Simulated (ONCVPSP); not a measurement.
Logarithmic derivatives: uranium, ONCV

* Element: U (Z = 92)
* Generator: ONCVPSP 4.0.1
* Type: optimised norm-conserving Vanderbilt (ONCV)
* Functional: PBE
* Relativity: fully relativistic
* Frozen core: [Xe] 4f14 5d10
* Valence charge: 14
* Reference configuration: 5f3 6s2 6p6 6d1 7s1 7p1
* Partial waves: 6s+7s: rc 2.55 bohr, ncon 3, nbas 7, qcut 4.6 1/bohr, 2 projectors; 6p+7p: rc 2.75 bohr, ncon 3, nbas 6, qcut 4.1 1/bohr, 2 projectors; 6d: rc 2.42 bohr, ncon 4, nbas 8, qcut 2.9 1/bohr, 3 projectors, debl 0.5 Ha; 5f: rc 2.05 bohr, ncon 4, nbas 9, qcut 6.7 1/bohr, local
* Local potential: the f channel
* Core correction: none

Open shells are filled in proportion to 2j + 1.

The phase is arctan(r·R′/R) of the radial function R(r), unwrapped; energies in Ha, scanned from -3 to 5 Ha. A pole is an energy at which the radial function vanishes at the test radius. The pseudo phase is shifted by a multiple of π to meet the all-electron one at the reference energy, and phase errors are pseudo minus all-electron; the curves can meet again beyond the range given. Levels narrower than the energy grid can be missing from the lists of poles.

Q: For each channel, where are the poles, and over which energies does the pseudopotential scatter like the atom?

A:

```csv
channel,radius (bohr),reference energy (Ha),"poles, all-electron","poles, pseudo",unbroken range about the reference energy with phases within 0.05 rad,phase error 1 Ha above the reference energy (rad)
s,2.58,-0.19,"-1.68, 2.42","-1.68, 2.22, 3.83",below 2.5,-0.000
p3/2,2.79,-0.06,"-0.58, 2.94","-0.58, 2.97",below 4.8,+0.010
p1/2,2.79,-0.08,"-1.02, 2.35","-1.79, -1.02, 2.46",-1.7 to 3.6,+0.009
d5/2,2.46,-0.12,1.15,"1.15, 4.92",below 2.8,+0.000
d3/2,2.46,-0.14,1.02,"1.02, 3.36",below 2.6,-0.000
f7/2,2.08,-0.15,"0.22, 5.00",0.26,-0.4 to 0.5,+0.108
f5/2,2.08,-0.18,"0.17, 4.92",0.26,-0.2 to 0.2,+0.132
```

Note: ghosts flagged at negative energy: s at -880.2 eV, p3/2 at -214.4 eV, d5/2 at -745.7 eV, p1/2 at -46.7 eV; GHOST(+) flagged for d3/2 at 91.5 eV, d5/2 at 490.8 eV. A true bound ghost makes a file unfit for plane-wave use. The potential misses its own reference levels by up to 0.5 eV.

Phases in the f7/2 channel:

```tsv
E (Ha)	all-electron	pseudo
-2.98	1.327	1.342
-2.54	1.300	1.320
-2.10	1.263	1.288
-1.66	1.204	1.238
-1.22	1.094	1.145
-0.78	0.783	0.872
-0.34	-0.670	-0.684
0.10	-1.489	-1.486
0.54	-1.721	-1.665
0.98	-1.907	-1.767
1.42	-2.220	-1.863
1.86	-3.039	-1.992
2.30	-3.988	-2.219
2.74	-4.341	-2.720
3.18	-4.490	-3.576
3.62	-4.574	-4.118
4.06	-4.630	-4.354
4.50	-4.672	-4.476
4.94	-4.708	-4.551
```

The phases are scanned on a grid, which can step over a narrow ghost, so a range of agreement may be shorter than given.

Run time: the ONCVPSP run behind this took 8.9 s on one thread (processor not recorded).
